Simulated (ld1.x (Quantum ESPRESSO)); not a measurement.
LDA (PZ) ultrasoft dataset for curium (Cm), scalar-relativistic all-electron reference.

```json
{"Element": "Cm (Z = 96)", "Generator": "ld1.x (Quantum ESPRESSO) 7.5", "Type": "ultrasoft", "Functional": "LDA (PZ)", "Relativity": "scalar-relativistic", "Frozen core": "[Xe] 4f14 5d10", "Valence charge": "18", "Reference configuration": "5f6.5 6s2 6p6 6d1.5 7s2 7p0", "Partial waves": "6s (bound): rcut 1.80, rcutus 2.25 bohr; 7s (bound): rcut 1.80, rcutus 2.25 bohr; 6p (bound): rcut 2.15, rcutus 2.60 bohr; 7p (bound, empty): rcut 2.15, rcutus 2.60 bohr; 6d (bound): rcut 3.95, rcutus 4.50 bohr; 6d channel at 1.1 Ry: rcut 3.95, rcutus 4.50 bohr; 5f (bound): rcut 1.00, rcutus 1.35 bohr; 5f channel at 0.7 Ry: rcut 1.00, rcutus 1.35 bohr", "Local potential": "all-electron potential smoothed inside 2.75 bohr (lloc = -1)", "Core correction": "none", "Augmentation charge": "PSQ, radius 0.70 bohr"}
```

All-electron outer shells of the reference configuration (LDA (PZ), scalar-relativistic, ld1.x):

| shell | level (eV) | outermost node (bohr) | outermost maximum (bohr) |
| --- | --- | --- | --- |
| 5p | -249.98 | 0.38 | 0.65 |
| 5d | -123.46 | 0.40 | 0.73 |
| 6s | -57.92 | 0.71 | 1.22 |
| 6p | -27.32 | 0.82 | 1.47 |
| 5f | -8.80 | 0.40 | 0.91 |
| 7s | -4.94 | 1.59 | 3.15 |
| 6d | -2.62 | 0.98 | 2.19 |
| 7p | -1.24 | 2.03 | 4.64 |

Results:

* Configuration tests: test run stopped at test 4 of 9 (negative norm?)
* Lowest eigenvalue of the overlap operator: -0.22 (p channel); it is negative, so in a basis up to 400 Ry S is not positive definite and the file is unfit for use
* Density cutoff estimated by the generator: 1036 Ry

The ghost test of this file was not conclusive. Its overlap operator is not positive definite in a basis up to 400 Ry (lowest eigenvalue s -0.12, p -0.22), so the file is unfit for use: the generalised eigenproblem breaks down once the basis is large enough, and its test numbers describe a broken file.

Generation and tests took about 2.5 s on one core of a shared server CPU.
